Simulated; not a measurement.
Species: the selenium ion Se3+. Configuration: [Ar] 3d10 4s2 4p1.

Method: Dirac Kohn-Sham, SOGGA, spin-unpolarised, spherical densities, point nucleus; open shells fill j = l - 1/2 first; computed with a radial shooting solver on a logarithmic mesh with Libxc functionals.

Energy parts (hartree):
part                       energy
total                 -2425.94000
kinetic                2484.19332
electron-nucleus      -5819.00283
Hartree                 993.83041
exchange-correlation    -84.96089

Orbitals (lengths in bohr, moments of r in powers of bohr; <r^-3> diverges for s and p1/2; r(90%) holds 90 % of the orbital's charge):
orbital	occ.	eigenvalue (hartree)	<r^-3>	r(90%)	small-component weight
1s1/2	2	-460.3979	-	0.0789	1.52e-02
2s1/2	2	-60.33039	-	0.303	2.98e-03
2p1/2	2	-54.27623	-	0.276	2.97e-03
2p3/2	4	-52.74304	1176	0.281	2.90e-03
3s1/2	2	-9.16079	-	0.856	7.06e-04
3p1/2	2	-7.08945	-	0.891	6.55e-04
3p3/2	4	-6.87333	167.3	0.907	6.37e-04
3d3/2	4	-3.29751	20.52	1.03	5.16e-04
3d5/2	6	-3.26442	19.88	1.04	5.11e-04
4s1/2	2	-1.80640	-	2.39	1.18e-04
4p1/2	1	-1.34725	-	2.75	9.33e-05
4p3/2	0	-1.32538	17.08	2.79	9.13e-05

The highest occupied level is 4p1/2 at -36.661 eV. For comparison, the ionisation energy in NIST's Atomic Spectra Database is 42.947 eV (measured). In exact Kohn-Sham theory the highest level is minus the ionisation energy, but local and semilocal functionals leave it too shallow, through self-interaction and a potential that decays too fast; potentials with the right tail come closer. Summed over all electrons, <r^2> = 18.44 bohr^2, which gives a Langevin (diamagnetic) susceptibility term of -14.6 x 10^-6 cm^3/mol.

Beside tabulated values, note that spin-unpolarised runs miss the spin-polarisation part of the exchange energy of open shells.

Cost: the run behind this took 0.21 s (wall time) on one thread (processor not recorded).
